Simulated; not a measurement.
Consider the substitution at a C–Al bond: `C[CH2][Al]([NH2])[CH](C)C` + `NN` → `CCNN` + `C[CH](C)[AlH][NH2]`.

Calculated with an electronic-structure code (gas phase, PBE0-D4/def2-TZVP geometries, no zero-point term in ΔE). CBS: MP2 limit from def2 TZ/QZ plus the TZ coupled-cluster correction, frozen cores. This one scheme is used for every species. Functionals use def2-TZVPP. B3LYP here is the variant with VWN-RPA as its local correlation; programs differ in this. HSE06 is defined as in plane-wave codes. Each species was taken in one conformer, which may not be the lowest.

| level | ΔE (kJ/mol) | difference from CCSD(T)/CBS |
| --- | --- | --- |
| LDA (SPW92) | 28.0 | -12.3 |
| r2SCAN-D4 | 39.5 | -0.8 |
| B97M-V | 28.1 | -12.2 |
| B3LYP-D4 | 38.7 | -1.6 |
| HSE06-D4 | 40.2 | -0.1 |
| BHLYP-D4 | 37.5 | -2.8 |
| B2PLYP | 37.9 | -2.4 |
| r2SCAN | 38.4 | -1.9 |
| B3LYP | 36.8 | -3.5 |
| r2SCAN0 | 38.2 | -2.1 |
| LC-ωPBE | 38.2 | -2.1 |
| RPA@PBE/def2-TZVPP | 35.1 | -5.2 |
| HF/def2-SVP | 18.6 | -21.7 |
| MP2/def2-QZVPP | 42.5 | 2.2 |
| MP2/CBS(def2) | 43.3 | 3.0 |
| CCSD/CBS(def2) | 39.6 | -0.7 |
| CCSD(T)/CBS | 40.3 | 0 |

Largest T1 diagnostic among the species: 0.010.

In def2-TZVPP, CCSD(T) changes the Hartree–Fock value by +10.1 kJ/mol (the triples alone add +0.7 kJ/mol) and MP2 changes it by +13.0 kJ/mol. At CCSD(T), def2-SVP lies −19.8 kJ/mol from the extrapolated value and def2-TZVPP −2.0 kJ/mol.

CCSD(T)/CBS has its own doubt, a few kJ/mol and more with outer-core shells, so smaller differences from it don't rank the levels.

Wall-clock times of runs on species here (6 to 21 atoms): PBE0-D4/def2-TZVPP single point (4 runs), 0.75 to 31 s each on 2 to 4 threads, plus one NVIDIA H100 GPU for 2 of the runs; CCSD(T)/def2-QZVPP single point, 3.7 min on 2 threads. They ran on AMD EPYC 7R13 or AMD EPYC 9R45 (where recorded). Some hosts and some GPUs were shared, and the program was a development build.
